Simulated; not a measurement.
Harmonic frequencies (cm⁻¹) at PBE0-D4/def2-TZVP from the program: 42, 174, 207, 262, 377, 388, 544, 707, 919, 973, 985, 1072, 1105, 1258, 1336, 1410, 1418, 1493, 1495, 3024, 3052, 3057, 3129, 3132.

Each molecule was computed in one conformer, which needn't be the lowest.

(1) Which molecule is it?
A. `CCB(F)Cl`
B. `CCB(Cl)Cl`
C. `CCB(Cl)Br`
D. `CCB(F)Br`

Results:

(1) B.

Wall times of runs on species here: PBE0-D4/def2-TZVP vibrational analysis (4 runs), 88 s to 2.9 min each. They ran on 4 threads of Arm Neoverse V1 or Arm Neoverse V2 (where recorded). Some shared hosts; development build.
